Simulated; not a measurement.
The americium ion Am2+ is in [Rn] 5f7. Method: scalar-relativistic Kohn-Sham, PBEsol, spin-polarised, spherical densities, finite nucleus; Fermi nuclear charge, rms radius of each element as measured or else 0.836 A^(1/3) + 0.57 fm; computed with a radial shooting solver on a logarithmic mesh with Libxc functionals. Open shells are filled with parallel spins first. One electron is removed from 6s, 6p, 5d, 5f in turn, with full relaxation. Which removal costs least, and what does each cost?

Answer. 5f 24.036 eV; 6p 40.093 eV; 6s 68.086 eV; 5d 129.81 eV. The 5f electron leaves first.

Cost: 5 timed runs behind this took 0.42 to 0.43 s of wall time each (median 0.43 s), on one thread (processor not recorded).
